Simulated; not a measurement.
Reaction (isomerisation): `[BH2][GeH]([CH3])[CH3]` → `B[CH](C)[GeH3]`

Isolated molecules relaxed with PBE0-D4/def2-TZVP; ΔE leaves out vibrations. CBS: MP2 limit from def2 TZ/QZ plus the TZ coupled-cluster correction, frozen cores. Functionals use def2-TZVPP. B3LYP here is the variant with VWN-RPA as its local correlation; programs differ in this. For Ge outer-core shells are correlated without core-valence functions, which leaves a few kJ/mol of doubt a bond. Scalar relativity is left out up to krypton.

`[BH2][GeH]([CH3])[CH3]`:

Cartesian coordinates in Å:
```
B 1.424 -1.172 1.050
Ge 0.125 0.265 0.350
C 0.594 0.951 -1.427
C -1.753 -0.304 0.358
H 1.073 -1.987 1.852
H 2.569 -1.196 0.704
H 0.266 1.439 1.360
H -0.064 1.775 -1.704
H 0.494 0.164 -2.177
H 1.625 1.308 -1.440
H -2.043 -0.652 1.350
H -1.906 -1.118 -0.352
H -2.403 0.526 0.076
```

`B[CH](C)[GeH3]`:

```xyz
13

B     1.023    1.032    0.550
C    -0.060   -0.031    0.644
C    -1.523    0.325    0.437
Ge    0.687   -0.991   -0.977
H     2.132    0.805    0.950
H     0.809    2.068   -0.015
H     0.091   -0.784    1.422
H    -1.644    1.036   -0.383
H    -1.924    0.800    1.337
H    -2.147   -0.546    0.221
H     1.558   -2.170   -0.525
H     1.528   -0.069   -1.881
H    -0.531   -1.476   -1.778
```

CCSD(T)/CBS gives +0.3 kcal/mol.

**Question.** Another level gave -0.2 kcal/mol. Which?
A. HF/def2-TZVPP
B. CCSD/def2-TZVPP
C. B3LYP-D4/def2-TZVPP
D. PBE-D4/def2-TZVPP

**Answer.** C. B3LYP-D4 -0.2, CCSD/def2-TZVPP 1.4, HF/def2-TZVPP 3.0, PBE-D4 -1.5 kcal/mol.

Largest T1 diagnostic among the species: 0.011.

The D4 term adds −1.0 kcal/mol with B3LYP and −0.4 kcal/mol with PBE0; it sums over pairs of atoms, weighted by their polarisabilities, and B3LYP, whose exchange is more repulsive, gets the larger term. In def2-TZVPP, CCSD(T) changes the Hartree–Fock value by −2.3 kcal/mol (the triples alone add −0.7 kcal/mol) and MP2 changes it by −3.0 kcal/mol.

CCSD(T)/CBS has its own doubt, a few kJ/mol and more with outer-core shells, so smaller differences from it don't rank the levels.

Wall times of runs on species here (13 atoms): PBE-D4/def2-TZVPP single point (2 runs), 2.3 to 3.1 s each; PBE0-D4/def2-TZVPP single point (2 runs), 2.9 to 3.6 s each; B3LYP-D4/def2-TZVPP single point (2 runs), 4.6 to 6 s each; PBE0-D4/def2-TZVP relaxation (2 runs), 19 to 43 s each; CCSD(T)/def2-TZVPP single point (2 runs), 3.1 to 4.3 min each. They ran on 4 threads of Arm Neoverse V1 or Arm Neoverse V2. The hosts were shared, and the program was a development build.
